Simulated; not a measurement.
Ionisation ladder of ytterbium, from Yb to Yb21+. Each ion is in the ground configuration listed by NIST, and IE = E(next ion) - E(this ion). All-electron calculation, non-relativistic Kohn-Sham, PBE, spin-polarised, spherical densities, point nucleus; open shells are filled with parallel spins first (spin-orbit coupling, left out, can overturn this in heavy ions); relativity is left out, which matters for an element this heavy. Program: a radial shooting solver on a logarithmic mesh with Libxc functionals.

species	configuration	E (hartree)	IE, Delta-SCF (eV)	-e(HOMO) (eV)	HOMO	IE, NIST (eV)	kind	error (eV)
Yb	[Xe] 4f14 6s2	-13395.2889	5.830	3.604	6s	6.254	exp.	-0.424
Yb+	[Xe] 4f14 6s1	-13395.0746	11.446	8.864	6s up	12.179	exp.	-0.733
Yb2+	[Xe] 4f14	-13394.6540	30.844	21.521	4f	25.05	semi-emp.	+5.791
Yb3+	[Xe] 4f13	-13393.5205	51.231	40.625	4f down	43.61	semi-emp.	+7.621
Yb4+	[Xe] 4f12	-13391.6378	78.687	62.213	4f down	-		-
Yb5+	[Kr] 4d10 4f12 5s2 5p5	-13388.7461	93.830	79.454	4f down	99	theory	-5.170
Yb6+	[Kr] 4d10 4f12 5s2 5p4	-13385.2980	109.26	97.384	4f down	117	theory	-7.7
Yb7+	[Kr] 4d10 4f12 5s2 5p3	-13381.2826	129.91	115.93	4f down	135	theory	-5.1
Yb8+	[Kr] 4d10 4f12 5s2 5p2	-13376.5085	146.69	135.66	4f down	163	theory	-16.3
Yb9+	[Kr] 4d10 4f12 5s2 5p1	-13371.1176	163.68	155.16	5p up	182	theory	-18.3
Yb10+	[Kr] 4d10 4f12 5s2	-13365.1024	191.48	176.93	4f down	209	theory	-17.5
Yb11+	[Kr] 4d10 4f11 5s2	-13358.0657	221.61	206.29	4f down	244	theory	-22.4
Yb12+	[Kr] 4d10 4f10 5s2	-13349.9217	250.26	237.18	4f down	279	theory	-28.7
Yb13+	[Kr] 4d10 4f10 5s1	-13340.7249	273.66	260.58	4f down	301	theory	-27.3
Yb14+	[Kr] 4d10 4f10	-13330.6681	301.84	285.06	4f down	324	theory	-22.2
Yb15+	[Kr] 4d10 4f9	-13319.5757	336.27	318.84	4f down	360	theory	-23.7
Yb16+	[Kr] 4d10 4f8	-13307.2179	371.97	353.91	4f down	396	theory	-24.0
Yb17+	[Kr] 4d10 4f7	-13293.5483	418.44	399.36	4f up	431	theory	-12.6
Yb18+	[Kr] 4d10 4f6	-13278.1711	457.38	437.71	4f up	469	theory	-11.6
Yb19+	[Kr] 4d10 4f5	-13261.3627	497.50	477.25	4f up	505	theory	-7.5
Yb20+	[Kr] 4d10 4f4	-13243.0797	538.76	517.95	4f up	540	theory	-1.2
Yb21+	[Kr] 4d10 4f3	-13223.2805	581.13	559.76	4f up	580	theory	+1.1

Reference values: NIST Atomic Spectra Database (exp. = measured, semi-emp. = semi-empirical, theory = theoretical value adopted there). Errors are taken from the NIST values before rounding. The ionisation energy per charge of the ion left behind rises most, in proportion, at Yb2+ ([Xe] 4f14), from 5.723 to 10.281 eV. Against the entries that are not theoretical the mean signed error is +6.9 % and the largest +23.1 %. Relativity is left out here, which matters for elements this heavy. Open shells are spherical and high-spin; term and fine-structure splittings are not resolved. No tabulated value is given for the 4+ ions of Nd, Pm and Eu to Yb, where it belongs to another shell than the one emptied here.

Run times: 23 timed runs behind this needed 0.21 to 0.33 s of wall time each (median 0.26 s), on one thread (processor not recorded).
